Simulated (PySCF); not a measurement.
SiHBr, SMILES [SiH]Br (connectivity only; charge and spin as stated), neutral, multiplicity 1. Heavy atoms are numbered as in [SiH:1][Br:3]. Hydrogens are named by the atom that carries them.

Geometry: B3LYP-D3(BJ)/def2-TZVP.

Level of theory: ωB97X/def2-TZVPD run with PySCF.

Mulliken values depend strongly on the basis, most of all with diffuse functions as here. ESP charges are fitted to the potential on shells at 1.4 to 2.0 van der Waals radii. Atomic charges (e), one atom of each kind:

```csv
atom,meta-Löwdin,ESP fit,Mulliken,IAO
Si1 (SiH),0.35,0.12,0.21,0.38
H on Si1,-0.10,0.00,-0.04,-0.14
Br3,-0.24,-0.11,-0.17,-0.24
```
